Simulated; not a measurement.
A set of 12 reactions (redistribution), with CCSD(T)/CBS values in kJ/mol:

| reaction | ΔE |
| --- | --- |
| `OC(F)[SiH2][SiH3]` + `[SiH3][SiH2][SiH2][GeH3]` → `[SiH3][SiH2][SiH2][SiH2][GeH3]` + `OC(F)[SiH3]` | -9.1 |
| `N[SiH](F)CF` + `F[B](F)[AlH2]` → `FC[SiH](F)[AlH2]` + `NB(F)F` | -53.9 |
| `F[SiH](F)C#C[SiH3]` + `[SiH3][O][GeH3]` → `F[SiH](F)O[SiH3]` + `[SiH3]C#[C][GeH3]` | -85.9 |
| `[F][Ga]([SiH3])[Cl]` + `C[SiH2][SiH2][AlH2]` → `[F][GaH][SiH3]` + `C[SiH2][SiH]([AlH2])Cl` | 44.4 |
| `CB(C)[SiH2]N` + `CO[SiH2]N` → `CO[SiH2][SiH2]N` + `CB(C)N` | -82.4 |
| `[CH3][Sn]([F])([F])[Br]` + `OB(F)Br` → `[F][Sn]([F])([Br])[Br]` + `CB(O)F` | -22.9 |
| `NB([SeH])CO` + `C[O][GeH2][OH]` → `NB(O)CO` + `C[O][GeH2][SeH]` | -77.9 |
| `CB(S)S` + `COBS` → `COB(C)S` + `SBS` | -5.4 |
| `C[Si@H]1C[C@H]1F` + `ClB1CC1` → `F[C@H]1C[Si@@H]1Cl` + `CB1CC1` | -11.5 |
| `[SiH3][CH2][AlH][Br]` + `[NH2][AlH][NH2]` → `[NH2][AlH][CH2][SiH3]` + `[NH2][AlH][Br]` | -7.5 |
| `[SiH3][CH2][AlH][Br]` + `COB[SiH3]` → `[SiH3]BO[SiH3]` + `C[CH2][AlH][Br]` | -101.9 |
| `C[O][GaH][SH]` + `C[NH][Al]([CH3])[F]` → `C[NH][GaH][SH]` + `C[O][Al]([CH3])[F]` | -32.0 |

Calculated with an electronic-structure code (gas phase, PBE0-D4/def2-TZVP geometries, no zero-point term in ΔE). CCSD(T)/CBS is the MP2 limit (def2-TZVPP, def2-QZVPP) plus CCSD(T) − MP2 in def2-TZVPP, frozen cores. This one scheme is used for every species. Functionals use def2-TZVPP. B3LYP here is the variant with VWN-RPA as its local correlation; programs differ in this. Elements past krypton have def2 core potentials. For Br, Ga, Ge, Se, Sn outer-core shells are correlated without core-valence functions, which leaves a few kJ/mol of doubt a bond. Scalar relativity is left out up to krypton. Each species was taken in one conformer, which may not be the lowest.

Give the mean, mean absolute and largest difference (level minus CCSD(T)/CBS, kJ/mol) for: B3LYP-D4, ωB97X-V, B2PLYP, PBE0, B3LYP, HF/def2-TZVPP, CCSD/def2-TZVPP, CCSD(T)/def2-TZVPP, HF/def2-QZVPP, MP2/def2-QZVPP, SCS-MP2/def2-QZVPP, HF/CBS(def2), MP2/CBS(def2), CCSD/CBS(def2). (Estimate.)

The calculation gave: 
```tsv
level	mean	mean absolute	largest
B3LYP-D4	-1.2	3.1	-7.3
ωB97X-V	0.4	1.9	4.4
B2PLYP	0.2	1.9	3.8
PBE0	-0.8	4.4	-12.4
B3LYP	-0.6	3.6	-8.1
HF/def2-TZVPP	-2.4	6.3	-13.3
CCSD/def2-TZVPP	0.6	1.6	4.7
CCSD(T)/def2-TZVPP	1.4	2.3	5.8
HF/def2-QZVPP	-2.6	6.7	-15.3
MP2/def2-QZVPP	0.6	1.8	5.2
SCS-MP2/def2-QZVPP	0.8	1.9	-5.5
HF/CBS(def2)	-2.6	6.7	-15.6
MP2/CBS(def2)	0.1	2.0	-5.2
CCSD/CBS(def2)	-0.8	1.4	-3.0
```

The largest T1 diagnostic in the set is 0.014, for `[F][GaH][SiH3]` (customary mark 0.02).

CCSD(T)/CBS is a level of theory with its own doubt, and the functionals carry their triple-zeta basis error, so these figures describe this set and don't rank the functionals.

Wall times of runs on species here (5 to 17 atoms): PBE0-D4/def2-TZVPP single point (47 runs), 0.9 to 9.5 s each on 2 to 8 threads, plus one NVIDIA H100 GPU for one of the runs; wB97X-V/def2-TZVPP single point (47 runs), 2.2 to 23 s each on 2 to 8 threads, plus one NVIDIA H100 GPU for one of the runs; PBE0-D4/def2-TZVP relaxation (47 runs), 4.7 s to 3.4 min each on 2 to 8 threads, plus one NVIDIA H100 GPU for 3 of the runs; PBE0-D4/def2-TZVP vibrational analysis (35 runs), 33 s to 3.2 min each on 2 to 8 threads. They ran on various AMD EPYC, Arm Neoverse and Intel Xeon processors (where recorded). Some hosts and some GPUs were shared with other jobs. The program was a development build.
